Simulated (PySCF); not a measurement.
The aim was a calculation of Br2Sn, charge +1, doublet, at a GFN2-xTB geometry (such geometries of metal compounds can be far from the true shape) (a state made from the parent by changing its charge; the spin is typed, not shown lowest) (core potentials on Sn) with HF/def2-SVP (PySCF).

The PySCF input:
```python
from pyscf import gto, scf

mol = gto.M(
    atom='''
Sn   -0.022827   -0.001016    1.021012
Br    1.036393    1.686731   -0.704810
Br   -1.003783   -1.685280   -0.753778
''',
    basis='def2-svp',
    ecp={'Sn': 'def2-svp'},
    spin=1,
    verbose=4,
)

mf = scf.UHF(mol)
mf.kernel()
mf.analyze()
```

What the program printed (banner, timings and long lists left out):

```
Traceback (most recent call last):
  File "input.py", line 3, in <module>
  File "site-packages/pyscf/gto/mole.py", line 119, in M
  File "site-packages/pyscf/gto/mole.py", line 2604, in build
  File "site-packages/pyscf/gto/mole.py", line 2392, in nelec
RuntimeError: Electron number 92 and spin 1 are not consistent
Note mol.spin = 2S = Nalpha - Nbeta, not 2S+1
```

Question: Diagnose this run.

Answer: The charge was left out. The program stops before any SCF cycle: `RuntimeError: Electron number 92 and spin 1 are not consistent`. Mend: charge=1.
```diff
     ecp={'Sn': 'def2-svp'},
+    charge=1,
     spin=1,
```
The mended run converges to -5357.32745 Eh.
